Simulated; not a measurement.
Reactions of CH$_{5}$AlFNO, SMILES `C[NH][Al]([OH])[F]`.

Computed with an electronic-structure code on PBE0-D4/def2-TZVP structures; ΔE is electronic, products minus reactants. CCSD(T)/CBS adds triple-zeta CCSD(T) − MP2 to the extrapolated MP2 energy (def2 sets, frozen cores). This one scheme is used for every species. Functionals use def2-TZVPP. Elements past krypton have def2 core potentials. For Se, Sn outer-core shells are correlated without core-valence functions, which leaves a few kJ/mol of doubt a bond. Scalar relativity is left out up to krypton. One conformer a species, not always the lowest. Close contacts that the SMILES don't draw, and that count in the energies: Cl···Al 2.59 Å in `[OH][Al]([F])[CH2]Cl`; Se···Al 2.72 Å in `[OH][AlH][CH2][SeH]`; Se···Al 2.74 Å in `[OH][Al]([F])[CH2][SeH]`.

```json
{"reaction": "`C[NH][Al]([OH])[F]` + `[SH][SnH]([Cl])[Cl]` → `C[S][SnH]([Cl])[Cl]` + `[NH2][Al]([OH])[F]`", "CCSD(T)/CBS(def2) (kcal/mol)": "-8.8"}
{"reaction": "`C[NH][Al]([OH])[F]` + `OBCCl` → `[OH][Al]([F])[CH2]Cl` + `CNBO`", "CCSD(T)/CBS(def2) (kcal/mol)": "-3.5"}
{"reaction": "`C[NH][Al]([OH])[F]` + `[OH][AlH][CH2][SeH]` → `[OH][Al]([F])[CH2][SeH]` + `C[NH][AlH][OH]`", "CCSD(T)/CBS(def2) (kcal/mol)": "?"}
{"reaction": "`C[NH][Al]([OH])[F]` + NH₃ → `[NH2][Al]([OH])[F]` + CH₃NH₂", "CCSD(T)/CBS(def2) (kcal/mol)": "?"}
{"reaction": "`C[NH][Al]([OH])[F]` + H–F → `[OH][Al]([F])[F]` + CH₃NH₂", "CCSD(T)/CBS(def2) (kcal/mol)": "-20.8"}
{"reaction": "`C[NH][Al]([OH])[F]` + `BC` → `C[BH][Al]([OH])[F]` + CH₃NH₂", "CCSD(T)/CBS(def2) (kcal/mol)": "26.9"}
{"reaction": "`C[NH][Al]([OH])[F]` + `FC1C=CC1(F)F` → `C[NH][AlH][OH]` + `FC1=CC(F)(F)C1F`", "CCSD(T)/CBS(def2) (kcal/mol)": "63.4"}
{"reaction": "`C[NH][Al]([OH])[F]` + `[OH][Al]([OH])[O][SiH3]` → `[OH][Al]([F])[O][SiH3]` + `C[NH][Al]([OH])[OH]`", "CCSD(T)/CBS(def2) (kcal/mol)": "?"}
{"reaction": "`C[NH][Al]([OH])[F]` + `N=C=S` → `CN=C=S` + `[NH2][Al]([OH])[F]`", "CCSD(T)/CBS(def2) (kcal/mol)": "-5.8"}
{"reaction": "`C[NH][Al]([OH])[F]` + `CB(Cl)[SeH]` → `[OH][Al]([F])[SeH]` + `CNB(C)Cl`", "CCSD(T)/CBS(def2) (kcal/mol)": "-22.6"}
```

Fill in the missing values. (Best estimate.)

Computed: `C[NH][Al]([OH])[F]` + `[OH][AlH][CH2][SeH]` → `[OH][Al]([F])[CH2][SeH]` + `C[NH][AlH][OH]`: -0.2 kcal/mol; `C[NH][Al]([OH])[F]` + NH₃ → `[NH2][Al]([OH])[F]` + CH₃NH₂: +0.6 kcal/mol; `C[NH][Al]([OH])[F]` + `[OH][Al]([OH])[O][SiH3]` → `[OH][Al]([F])[O][SiH3]` + `C[NH][Al]([OH])[OH]`: +1.9 kcal/mol.

Largest T1 diagnostic: 0.019, for `N=C=S`.

Wall times of runs on species here (2 to 12 atoms): PBE0-D4/def2-TZVPP single point (26 runs), 0.15 to 12 s each on 2 to 8 threads; PBE0-D4/def2-TZVP relaxation (26 runs), 0.76 to 53 s each on 2 to 8 threads, plus one NVIDIA H100 GPU for 2 of the runs; CCSD(T)/def2-TZVPP single point (26 runs), 0.25 s to 5.9 min each on 2 to 8 threads, plus one NVIDIA H100 GPU for 5 of the runs; PBE0-D4/def2-TZVP vibrational analysis (22 runs), 1.2 s to 2.8 min each on 2 to 8 threads, plus one NVIDIA H100 GPU for one of the runs. They ran on various AMD EPYC, Arm Neoverse and Intel Xeon processors (where recorded). Some hosts and some GPUs were shared, so the times are rough. The program was a development build.
